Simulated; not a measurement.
Program: an electronic-structure code.

Input file:

```yaml
crystal:
  periodic: [false, false, false]
  atoms:
    - { symbol: F, position_ang: [-2.6559, 0.3414, 0.271] }
    - { symbol: B, position_ang: [-1.34, 0.726, 0.5708] }
    - { symbol: C, position_ang: [-0.2275, -0.3626, 0.419] }
    - { symbol: "N", position_ang: [0.0057, -0.8014, -0.926] }
    - { symbol: Si, position_ang: [1.3359, 0.2371, -0.3812] }
    - { symbol: H, position_ang: [-1.0898, 1.8027, 1.035] }
    - { symbol: H, position_ang: [-0.0883, -1.1807, 1.1851] }
    - { symbol: H, position_ang: [0.3238, -1.7791, -0.9202] }
    - { symbol: H, position_ang: [2.5461, -0.569, -0.2054] }
    - { symbol: H, position_ang: [1.273, 1.5347, -1.0452] }
basis:
  gaussian: { orbitals: def2-SVP }
hamiltonian:
  xc: pbe
neb:
  order_check: false
  images: 5
  f_tol: 0.05
  max_iterations: 8
  final_atoms:
    - { symbol: F, position_ang: [-2.6559, 0.3414, 0.271] }
    - { symbol: B, position_ang: [-1.34, 0.726, 0.5708] }
    - { symbol: C, position_ang: [-0.2275, -0.3626, 0.419] }
    - { symbol: "N", position_ang: [0.0057, -0.8014, -0.926] }
    - { symbol: Si, position_ang: [1.3359, 0.2371, -0.3812] }
    - { symbol: H, position_ang: [-1.0898, 1.8027, 1.035] }
    - { symbol: H, position_ang: [-0.0883, -1.1807, 1.1851] }
    - { symbol: H, position_ang: [0.3238, -1.7791, -0.9202] }
    - { symbol: H, position_ang: [2.5461, -0.569, -0.2054] }
    - { symbol: H, position_ang: [1.273, 1.5347, -1.0452] }
  initial_path: idpp
```

Command:

```bash
$ dft run input.yaml --threads 2 --pin off --max-ram 3072MiB --backend cpu --events-out ev --progress --plain --runs-dir out
```

Problem. What does the program answer?

Solution. The program refused the input.

```
Error: invalid value for `neb.final_atoms`: is identical to crystal.atoms — the two endpoints must differ for a path to exist
```

Cost: the PBE/def2-SVP path search behind this (10 atoms in its input) lasted 0.03 s of wall time on 2 threads of AMD EPYC 9R14 (Zen 4). The host was shared with other jobs. The program was a development build.
